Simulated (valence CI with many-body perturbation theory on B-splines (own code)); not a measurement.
Questions on Sg LXXIV

Level of theory: relativistic CI+MBPT: five valence electrons over a frozen Dirac-Fock core [Ar] 3d10, radial functions for each j: 9 s, 9 p, 8 d, 6 f, 3 g, 1 h, with the one-electron correlation potential Σ1 (screened to all orders), the two-electron term Σ2, the three-electron term Σ3, Breit, model QED; selected single and double excitations, second order for the rest, scaled by the run's own slope (own B-spline code, finite nucleus).

No measured spectrum was set against this ion. As an estimate, large intervals hold to a few tenths of a per cent, small ones and those within an open d or f shell to about a per cent. Among the levels kept, up to 700 cm⁻¹ of a level comes from second order outside the variational space, and about a tenth of that is noise between levels of different J, which matters for small intervals.

Levels are named by their leading jj configuration (3d3/2^4 stands for four electrons in 3d with j = 3/2), which in mixed levels can hold well under half, so a name can repeat and another be missing.

Rates and lifetimes use the calculated energies. Strong lines usually hold to 10 to 20 %, long lifetimes can be off by a factor of two.

(1) What is the ground level?

(2) What is the ionisation energy?

(3) Among levels below 1212.5 eV, which E1 lines absorb most strongly from the ground level?

(4) How well does LS coupling describe the low levels?

(5) What are the static dipole polarisabilities of the lowest levels?

(6) Where does the other parity begin?

(7) Name the longest-lived excited levels whose lifetime is computed, and their main decay.

Results:

(1) (4s^2 4p1/2^2 4p3/2) J=3/2, composition 49 % 4s2.4p3 2P° + 28 % 4s2.4p3 2D° + 23 % 4s2.4p3 4S°, g = 1.328.

(2) 5681.4 eV; NIST lists 5680 ± 90 eV (theoretical).

(3) to (4s^2 4p1/2 4p3/2 4d3/2) J=5/2 at 1.263 nm, f = 0.914; to (4s^2 4p1/2 4p3/2 4d3/2) J=3/2 at 1.258 nm, f = 0.897; to (4s 4p1/2^2 4p3/2^2) J=3/2 at 1.382 nm, f = 0.376.

(4) Among the lowest 20 levels the leading LS term, summed over configurations, holds 55 % on average. For single configurations the figures are 54 % in LS and 98 % in jj coupling. Terms mix most in the J = 5/2 level at 416.9 eV, where the leading one holds 36 %.

(5) (4s^2 4p1/2^2 4p3/2) J=3/2 0.00429 (tensor 0.00016) bohr³, of which the core gives 0.000352.

(6) At (4s^2 4p1/2^2 4d3/2) J=3/2, 274.6 eV.

(7) (4s^2 4p1/2 4p3/2 4d5/2) J=9/2 at 1086.5 eV lives 1.58 ns, mostly by E1 to (4s^2 4p1/2^2 4f7/2) J=7/2; (4s^2 4p1/2 4p3/2^2) J=1/2 at 695.2 eV lives 546 ps, mostly by M1 to (4s^2 4p1/2^2 4p3/2) J=3/2; (4s^2 4p1/2 4p3/2^2) J=3/2 at 675.2 eV lives 362 ps, mostly by M1 to (4s^2 4p1/2^2 4p3/2) J=3/2.

A run of the calculation behind this took 1.8 min on one thread of Arm Neoverse N1. The host was shared, so the time is rough.
